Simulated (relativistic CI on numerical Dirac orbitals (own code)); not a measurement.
Method of calculation: Dirac-Coulomb-Breit CI, separate exchange-only KLI orbitals for each configuration, QED by a radiative potential, unscaled Slater integrals (own radial code, finite nucleus).

Configuration list (outside the closed core 1s2): 2s²2p⁶, 2s²2p⁵3s, 2s²2p⁵3p, 2s²2p⁵3d, 2s2p⁶3s, 2s²2p⁵4s, 2s²2p⁵4p, 2s²2p⁴3s², 2s2p⁶3p, 2s²2p⁵4d, 2s²2p⁵4f, 2s2p⁶3d, 2s²2p⁴3s3p, 2s²2p⁵5s, 2s²2p⁴3s3d, 2s²2p⁵5p, 2s²2p⁴3p², 2s²2p⁵5d, 2s²2p⁵5f, 2s²2p⁵5g, 2s²2p⁴3p3d, 2s²2p⁴3d², 2s2p⁵3s², 2s2p⁶4s, 2s2p⁵3s3p, 2s2p⁶4p, 2s2p⁶4d, 2s2p⁶4f, 2s2p⁵3s3d, 2s2p⁵3p², 2s2p⁵3p3d, 2s2p⁶5s, 2s2p⁶5p, 2s2p⁶5d, 2s2p⁶5f, 2s2p⁶5g. Levels of other configurations are missing.

At this charge energies of transitions that change n are usually good to better than 1 %, and those within a shell (Δn = 0) to a few per cent.

Outline of the computed level scheme of Fl CV. Lowest level of each configuration: 2s²2p⁶ ¹S0 at 0.0 eV; 2s²2p⁵3s ³P°2 at 18730.8 eV; 2s²2p⁵3p ³D2 at 19011.6 eV; 2s²2p⁵3d ³P°0 at 22747.2 eV; 2s²2p⁵4s ³P°2 at 28918.2 eV; 2s²2p⁵4p ³D2 at 29029.4 eV; 2s²2p⁵4d ³P°0 at 30542.6 eV; 2s²2p⁵4f ³G4 at 30861.7 eV.

Some strong electric-dipole decays among the lowest 45 levels: 2s²2p⁵3d ¹P°1 → 2s²2p⁶ ¹S0 (1.7e+16 s⁻¹); 2s²2p⁵4d ¹P°1 → 2s²2p⁶ ¹S0 (5.9e+15 s⁻¹); 2s²2p⁵4f ³G4 → 2s²2p⁵3d ³F°3 (1.7e+15 s⁻¹); 2s²2p⁵4f ³G5 → 2s²2p⁵3d ³F°4 (1.7e+15 s⁻¹); 2s²2p⁵3s ¹P°1 → 2s²2p⁶ ¹S0 (1.5e+15 s⁻¹); 2s²2p⁵4f ³F4 → 2s²2p⁵3d ³D°3 (1.5e+15 s⁻¹); 2s²2p⁵4f ¹F3 → 2s²2p⁵3d ¹D°2 (1.4e+15 s⁻¹); 2s²2p⁵3d ³P°1 → 2s²2p⁶ ¹S0 (1.4e+15 s⁻¹).

LS names give the leading component of a level, which can be under half, so a name can repeat, a term be missing and a line seem to break the LS rules.

Run time: the calculation behind this needed 5.3 s on one thread (processor not recorded).
